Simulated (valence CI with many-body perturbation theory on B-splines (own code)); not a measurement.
Level structure of Mc109+

Method: relativistic CI+MBPT: four valence electrons over a frozen Dirac-Fock core [He], a basis of 11 s, 11 p, 9 d, 7 f, 5 g, 2 h, 1 i functions for each j, with the one-electron correlation potential Σ1 (screened to all orders), the two-electron term Σ2, the three-electron term Σ3, Breit, model QED; selected single and double excitations, second order for the rest (own B-spline code, finite nucleus).

The last digits are not significant, and no measured levels were compared; by estimate large intervals hold to a few tenths of a per cent, small ones and those within an open d or f shell to about a per cent. Among the levels kept, up to 310 cm⁻¹ of a level comes from second order outside the variational space, and about a tenth of that is noise between levels of different J, which matters for small intervals. The start configuration was taken from a lighter ion of the sequence.

Levels 46 to 90 of 91, with energies above the lowest level, (2s^2 2p1/2^2) J=0. "Leading %" is the weight of the configuration and term that name the level; weights of strongly mixed levels are sums over their largest components and can fall short. In the jj column 3d3/2^4 stands for four electrons in 3d with j = 3/2. Lifetimes count E1, E2, E3, M1 and M2 decay at the calculated energies, and are blank where another channel may lead or the interval is too uncertain; long ones can be off by a factor of two.

```csv
No.,Configuration,Term,J,E (× 10³ cm⁻¹),Leading %,Leading jj,Lifetime
46,2s2p²4p,³P°,0,360370,55,2s 2p1/2^2 4p1/2 (100 %),937 as
47,2s2p²4p,³P°,1,360390,33,2s 2p1/2^2 4p1/2 (100 %),360 as
48,2s²2p4p,³P,1,369430,50,2s^2 2p1/2 4p3/2 (100 %),3.95 fs
49,2s²2p4p,³D,2,369440,50,2s^2 2p1/2 4p3/2 (100 %),3.84 fs
50,2s²2p4d,³F°,2,369790,75,2s^2 2p1/2 4d3/2 (100 %),789 as
51,2s²2p4d,³D°,1,369880,50,2s^2 2p1/2 4d3/2 (100 %),146 as
52,2s²2p4d,³P°,2,372440,48,2s^2 2p1/2 4d5/2 (100 %),239 as
53,2s²2p4d,³F°,3,372450,44,2s^2 2p1/2 4d5/2 (100 %),243 as
54,2s²2p4f,³G,3,372570,74,2s^2 2p1/2 4f5/2 (100 %),451 as
55,2s²2p4f,³F,2,372590,44,2s^2 2p1/2 4f5/2 (100 %),435 as
56,2s2p²4p,³P°,2,373280,38,2s 2p1/2^2 4p3/2 (99 %),3.98 fs
57,2s2p²4p,³D°,1,373310,28,2s 2p1/2^2 4p3/2 (100 %),814 as
58,2s2p²4d,³D,2,373640,30,2s 2p1/2^2 4d3/2 (100 %),759 as
59,2s2p²4d,³D,1,373640,50,2s 2p1/2^2 4d3/2 (100 %),818 as
60,2s²2p4f,³G,4,373760,42,2s^2 2p1/2 4f7/2 (100 %),475 as
61,2s²2p4f,³D,3,373760,54,2s^2 2p1/2 4f7/2 (100 %),473 as
62,2s²2p3s,³P°,2,374550,98,2s^2 2p3/2 3s (98 %),577 as
63,2s²2p3s,¹P°,1,374700,65,2s^2 2p3/2 3s (98 %),282 as
64,2s²2p3p,³D,2,375940,47,2s^2 2p3/2 3p1/2 (94 %),5.71 fs
65,2s²2p3p,³P,1,375960,48,2s^2 2p3/2 3p1/2 (93 %),4.38 fs
66,2s2p²4d,³D,3,376240,40,2s 2p1/2^2 4d5/2 (100 %),237 as
67,2s2p²4d,³D,2,376320,27,2s 2p1/2^2 4d5/2 (100 %),237 as
68,2s2p²4f,³F°,3,376370,29,2s 2p1/2^2 4f5/2 (100 %),450 as
69,2s2p²4f,³F°,2,376390,48,2s 2p1/2^2 4f5/2 (100 %),449 as
70,2s2p²3s,⁵P,2,376790,82,2s 2p1/2 2p3/2 3s (98 %),652 as
71,2s2p²3s,³D,3,377010,66,2s 2p1/2 2p3/2 3s (100 %),614 as
72,2s2p²3s,³P,1,377330,57,2s 2p1/2 2p3/2 3s (96 %),289 as
73,2s2p²3s,³D,2,377540,40,2s 2p1/2 2p3/2 3s (99 %),295 as
74,2s2p²4f,³F°,4,377550,41,2s 2p1/2^2 4f7/2 (100 %),474 as
75,2s2p²4f,³F°,3,377570,27,2s 2p1/2^2 4f7/2 (100 %),473 as
76,2s2p²3p,⁵P°,1,377910,39,2s 2p1/2 2p3/2 3p1/2 (100 %),559 as
77,2s2p²3p,⁵D°,2,377960,43,2s 2p1/2 2p3/2 3p1/2 (100 %),330 as
78,2s2p²3p,³D°,3,378080,32,2s 2p1/2 2p3/2 3p1/2 (100 %),220 as
79,2s2p²3s,³D,1,378480,51,2s 2p1/2 2p3/2 3s (100 %),195 as
80,2s2p²3s,³P,0,378530,100,2s 2p1/2 2p3/2 3s (100 %),190 as
81,2s2p²3s,¹D,2,378710,43,2s 2p1/2 2p3/2 3s (99 %),316 as
82,2s2p²3s,³P,1,378770,77,2s 2p1/2 2p3/2 3s (99 %),330 as
83,2s2p²3p,³P°,2,379160,42,2s 2p1/2 2p3/2 3p1/2 (99 %),231 as
84,2s2p²3p,³F°,2,379460,40,2s 2p1/2 2p3/2 3p1/2 (100 %),286 as
85,2s2p²3p,³D°,1,379460,58,2s 2p1/2 2p3/2 3p1/2 (100 %),170 as
86,2s2p²3p,³P°,0,379480,50,2s 2p1/2 2p3/2 3p1/2 (100 %),158 as
87,2s2p²3p,¹P°,1,380590,28,2s 2p1/2 2p3/2 3p1/2 (98 %),202 as
88,2p³3s,³P°,2,382570,49,2p1/2^2 2p3/2 3s (98 %),387 as
89,2p³3s,¹P°,1,382740,32,2p1/2^2 2p3/2 3s (97 %),233 as
90,2p³3p,³D,2,383530,26,2p1/2^2 2p3/2 3p1/2 (98 %),124 as
```

Time and hardware: the run behind this took 5.7 min (wall time) on one thread of Intel Xeon Platinum 8375C (Ice Lake). The host was shared, so the time is rough.
